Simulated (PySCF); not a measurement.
Several orderings of computed values.

All species are isolated and taken at one optimised geometry, non-relativistic unless stated; the electronic structure was computed with PySCF and density fitting.

Dipoles, sizes and rotational constants follow the conformer. The torsions of the flexible species, by atom-mapped SMILES:
- `[CH3:1][CH2:2]/[C:3]([F:4])=[CH:5]/[C:6]#[N:7]`: C1–C2–C3–F4 -69°
- `[CH2:1]=[C:2]1[CH:3]=[C:4]([C:5]([CH3:6])=[S:7])[C:8]1=[CH2:9]`: C3–C4–C5–C6 0°
- `[SH:1][C@H:2]1[CH2:3][c:4]2[cH:5][cH:6][cH:7][cH:8][c:9]21`: H–S1–C2–C3 -161°
- `[CH2:1]=[CH:2][O:3]/[CH:4]=[CH:5]\[C:6](=[O:7])[OH:8]`: C1–C2–O3–C4 180°, C2–O3–C4–C5 180°, C4–C5–C6–O7 0°, H–O8–C6–C5 180°
- `[O:1]=[C:2]1[CH:3]=[C:4]([CH2:5][OH:6])[CH2:7][O:8]1`: C3–C4–C5–O6 -136°, H–O6–C5–C4 67°
- `[CH3:1][O:2][C@@H:3]1[CH2:4][Si@@H:5]1[O:6][SiH3:7]`: C1–O2–C3–C4 161°, C4–Si5–O6–Si7 -41°
- `[SiH3:1][O:2][Si@@H:3]([SiH3:4])[CH2:5][Cl:6]`: Si1–O2–Si3–Si4 48°, O2–Si3–C5–Cl6 -177°
- `[H]/[N:1]=[C:2]/[CH:3]1[SiH2:4][CH2:5][SiH2:6]1`: N1–C2–C3–Si4 19°
- `[H]/[N:4]=[C:3](\[CH:2]=[CH2:1])[C:5](=[CH2:6])[F:7]`: C1–C2–C3–N4 0°, C2–C3–C5–C6 180°

Question: Rank by electronic spatial extent ⟨r²⟩ about the centre of nuclear charge, lowest first (PBE0/def2-SVPD at GFN2-xTB geometries).
A. `S[C@H]1Cc2ccccc21`
B. `O=C1C=C(CO)CO1`
C. `CC/C(F)=C/C#N`
D. `C=CO/C=C\C(=O)O`
E. `C=C1C=C(C(C)=S)C1=C`

Answer: C (921 bohr²), B (1034 bohr²), D (1261 bohr²), A (1411 bohr²), E (1558 bohr²).

Question: Rank by static isotropic polarisability, highest first (PBE0/def2-SVPD at GFN2-xTB geometries).
A. `CC/C(F)=C/C#N`
B. `CO[C@@H]1C[Si@@H]1O[SiH3]`
C. `C=CO/C=C\C(=O)O`
D. `C=C1C=C(C(C)=S)C1=C`

Answer: D (133.0 au), B (93.8 au), C (80.3 au), A (67.8 au).

Question: Rank by dipole moment, highest first (PBE0/def2-SVPD at GFN2-xTB geometries).
A. `CO[C@@H]1C[Si@@H]1O[SiH3]`
B. `O=C1C=C(CO)CO1`
C. `C=CO/C=C\C(=O)O`
D. `S[C@H]1Cc2ccccc21`

Answer: B (4.52 D), C (2.77 D), D (1.56 D), A (0.79 D).

By how much do the two ends of that ranking differ?

By 3.73 D, between `O=C1C=C(CO)CO1` and `CO[C@@H]1C[Si@@H]1O[SiH3]`.

Question: Rank by lowest singlet excitation, lowest first (TDDFT PBE0/def2-SVPD at GFN2-xTB geometries).
A. `CC/C(F)=C/C#N`
B. `C=CO/C=C\C(=O)O`
C. `C=C1C=C(C(C)=S)C1=C`
D. `CO[C@@H]1C[Si@@H]1O[SiH3]`

Answer: C (1.89 eV), B (4.79 eV), D (4.93 eV), A (6.22 eV).

Question: Rank by smallest rotational constant, lowest first (GFN2-xTB).
A. `CO[C@@H]1C[Si@@H]1O[SiH3]`
B. `C(=C)O/C=C\C(O)=O`
C. `C1[SiH2]C(/[C]=N/[H])[SiH2]1` [radical]
D. `[SiH3]O[Si@@H]([SiH3])CCl`
E. `[H]/N=C(\C=C)C(=C)F`

Answer: D (0.582 GHz), B (0.862 GHz), A (1.007 GHz), E (1.435 GHz), C (1.502 GHz).

Give the two extremes of that set in cm⁻¹.

`[SiH3]O[Si@@H]([SiH3])CCl`: 0.0194 cm⁻¹; `[H]/N=[C]/C1[SiH2]C[SiH2]1` [doublet state]: 0.0501 cm⁻¹.

Question: Rank by HOMO energy, lowest first (PBE0/def2-SVPD at GFN2-xTB geometries).
A. `c1c2C[C@H](S)c2ccc1`
B. `C=C1C=C(C(C)=S)C1=C`
C. `CO[C@@H]1C[Si@@H]1O[SiH3]`
D. `C=CO/C=C\C(=O)O`
E. `O=C1C=C(CO)CO1`

Answer: E (-8.09 eV), D (-6.97 eV), A (-6.79 eV), B (-6.41 eV), C (-6.19 eV).

By how much do the two ends of that ranking differ?

By 1.90 eV, between `CO[C@@H]1C[Si@@H]1O[SiH3]` and `O=C1C=C(CO)CO1`.

Timing: 9 timed runs behind this (inputs of 13 to 17 atoms) needed 17 to 78 s of wall time each (median 52 s), on one thread of various AMD EPYC, Arm Neoverse and Intel Xeon processors (where recorded). Some hosts were shared, so the times are rough.
